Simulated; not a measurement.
Pulling on the Si2–H4 bond in Cl2H2Si (SMILES Cl[SiH2]Cl) (multiplicity 1 held, fragments rigid). Energies count from the point at 1.470 Å.
Geometry at that point (charge 0, multiplicity 1):
```xyz
5

Cl    -1.6761     0.4337    -0.0037
Si    -0.0115    -0.7660     0.0237
Cl     1.6883     0.3828    -0.0216
H     -0.0165    -1.5412     1.2727
H     -0.0307    -1.6168    -1.1749
```

R- and RO- levels are restricted; in cc, def2 and unpolarised 6-31G sets they are followed outwards from rest. Active spaces are followed from a long bond inwards. Curves can end on different states.

Frozen-core correlation.

The values were computed with an electronic-structure code (Gaussian orbitals). Values without a source in brackets are computed.

R-PBE/cc-pV(T+d)Z gives 489.6 kJ/mol for the energy at R = 4.704 Å.

### Question
How do the other levels lie against it? Give each less PBE: R-r2SCAN/cc-pV(T+d)Z, R-B3LYP/cc-pV(T+d)Z, R-wB97X-V/cc-pV(T+d)Z, R-MP2/cc-pV(T+d)Z, R-CCSD(T)/cc-pV(T+d)Z, SC-NEVPT2 on CASSCF(2,2)/cc-pV(T+d)Z, FIC-MRCISD+Q on CASSCF(2,2)/cc-pV(T+d)Z.

### Answer
R-r2SCAN/cc-pV(T+d)Z 41.3; R-B3LYP/cc-pV(T+d)Z 53.3; R-wB97X-V/cc-pV(T+d)Z 179.4; R-MP2/cc-pV(T+d)Z 32.1; R-CCSD(T)/cc-pV(T+d)Z -134.6; SC-NEVPT2 on CASSCF(2,2)/cc-pV(T+d)Z -107.6; FIC-MRCISD+Q on CASSCF(2,2)/cc-pV(T+d)Z -89.5 kJ/mol. 4 of 7 lie above PBE; the widest gap is to R-wB97X-V/cc-pV(T+d)Z. With the bond this far stretched, CCSD(T) on a closed-shell reference breaks down and here falls below both multireference levels: its value is a failure of the method, not the bond's true energy.

Doubts at one or more of the structures used: a restricted determinant that unrestricted orbitals would lower (R-PBE/cc-pV(T+d)Z, R-r2SCAN/cc-pV(T+d)Z, R-B3LYP/cc-pV(T+d)Z, R-wB97X-V/cc-pV(T+d)Z, R-MP2/cc-pV(T+d)Z, R-CCSD(T)/cc-pV(T+d)Z); other coupled-cluster roots lie near (R-CCSD(T)/cc-pV(T+d)Z); T1 above 0.05 (R-CCSD(T)/cc-pV(T+d)Z).

The program is an electronic-structure code.
